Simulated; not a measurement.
Reactions of C$_{6}$H$_{5}$ClF$_{2}$Hf (`[F][Hf]([F])([Cl])[c]1ccccc1`).

Isolated molecules relaxed with PBE0-D4/def2-TZVP; ΔE leaves out vibrations. CCSD(T)/CBS adds triple-zeta CCSD(T) − MP2 to the extrapolated MP2 energy (def2 sets, frozen cores). This one scheme is used for every species. Functionals use def2-TZVPP. def2 core potentials past Kr. For Br, Hf, I, Li, Sn outer-core shells are correlated without core-valence functions, which leaves a few kJ/mol of doubt a bond. Scalar relativity is left out up to krypton. Each species was taken in one conformer, which may not be the lowest.

```tsv
reaction	revPBE-D4 (eV)	B2PLYP (eV)	CCSD(T)/CBS(def2) (eV)
`[F][Hf]([F])([Cl])[c]1ccccc1` + `[SnH3][I]` → `[F][Hf]([F])([Cl])[I]` + `[SnH3][c]1ccccc1`	-0.49	-0.50	-0.47
`[F][Hf]([F])([Cl])[c]1ccccc1` + H₂S → `[F][Hf]([F])([SH])[Cl]` + `c1ccccc1`	-1.29	-1.33	-1.27
`[F][Hf]([F])([Cl])[c]1ccccc1` + Br₂ → `[F][Hf]([F])([Cl])[Br]` + `Brc1ccccc1`	-2.31	-2.45	-2.43
`[F][Hf]([F])([Cl])[c]1ccccc1` + HCl → `[F][Hf]([F])([Cl])[Cl]` + `c1ccccc1`	-1.95	-2.05	-1.97
`[F][Hf]([F])([Cl])[c]1ccccc1` + NH₃ → `[NH2][Hf]([F])([F])[Cl]` + `c1ccccc1`	-1.04	-1.13	-1.05
`[F][Hf]([F])([Cl])[c]1ccccc1` + CH₃OH → `[CH3][Hf]([F])([F])[Cl]` + `Oc1ccccc1`	-0.46	-0.41	-0.37
`[F][Hf]([F])([Cl])[c]1ccccc1` + `[Li][F]` → `[F][Hf]([F])([F])[Cl]` + `[Li][c]1ccccc1`	0.16	0.17	0.24
`[F][Hf]([F])([Cl])[c]1ccccc1` + H–F → `[F][Hf]([F])([F])[Cl]` + `c1ccccc1`	-2.18	-2.29	-2.12
`[F][Hf]([F])([Cl])[c]1ccccc1` + HI → `[F][Hf]([F])([Cl])[I]` + `c1ccccc1`	-1.80	-1.91	-1.87
`[F][Hf]([F])([Cl])[c]1ccccc1` + HBr → `[F][Hf]([F])([Cl])[Br]` + `c1ccccc1`	-1.92	-2.05	-1.99
```

Largest T1 diagnostic: 0.016, for `[F][Hf]([F])([F])[Cl]`.

Wall times of runs on species here (2 to 15 atoms): revPBE-D4/def2-TZVPP single point (23 runs), 0.15 to 20 s each on 2 to 4 threads, plus one NVIDIA H100 GPU for 4 of the runs; PBE0-D4/def2-TZVP vibrational analysis (22 runs), 1.2 s to 4.2 min each on 2 to 4 threads, plus one NVIDIA H100 GPU for 6 of the runs. They ran on various AMD EPYC, Arm Neoverse and Intel Xeon processors (where recorded). Some hosts and some GPUs were shared with other jobs. The program was a development build.
